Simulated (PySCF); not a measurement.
Mt¹⁰⁴⁺ (meitnerium, charge +104) across methods

[He] 2s2 2p1, 2P determinant. All numbers are calculated (PySCF 2.14, scalar relativity by spin-free X2C-1e, in an even-tempered Gaussian basis (17 s from 110 bohr⁻², ratio 2.2; 14 p from 140 bohr⁻², ratio 2.2; 5 d from 500 bohr⁻², ratio 2.4; 5 f from 760 bohr⁻², ratio 2.4; 4 g from 1100 bohr⁻², ratio 2.4)).

| method | E (hartree) | mean ε 2s α (eV) | mean ε 2s β (eV) | mean ε 2p α (eV) | Σ⟨r²⟩ (bohr²) | ⟨S²⟩ |
| --- | --- | --- | --- | --- | --- | --- |
| PBE0 | -19880.13 | -49721.2 | -49647.5 | -41884.3 | 0.006363 | 0.750 |
| TPSS | -19880.99 | -49663.4 | -49599.2 | -41836.1 | 0.006362 | 0.750 |
| PBE | -19882.29 | -49653.1 | -49592.1 | -41816.7 | 0.006363 | 0.750 |
| UHF | -19873.57840 | -49924.2 | -49812.1 | -42086.3 | 0.006363 | 0.750 |
| revPBE | -19884.43 | -49655.5 | -49594.9 | -41817.4 | 0.006363 | 0.750 |
| LDA | -19859.97 | -49612.5 | -49548.1 | -41790.3 | 0.006371 | 0.750 |

(1) Estimate the same row for r2SCAN.

Spin-orbit coupling, absent here, splits the open shell strongly.

## Answers

(1) E (hartree) = -19878.74; mean ε 2s α (eV) = -49673.4; mean ε 2s β (eV) = -49605.1; mean ε 2p α (eV) = -41847.7; Σ⟨r²⟩ (bohr²) = 0.006363; ⟨S²⟩ = 0.750.
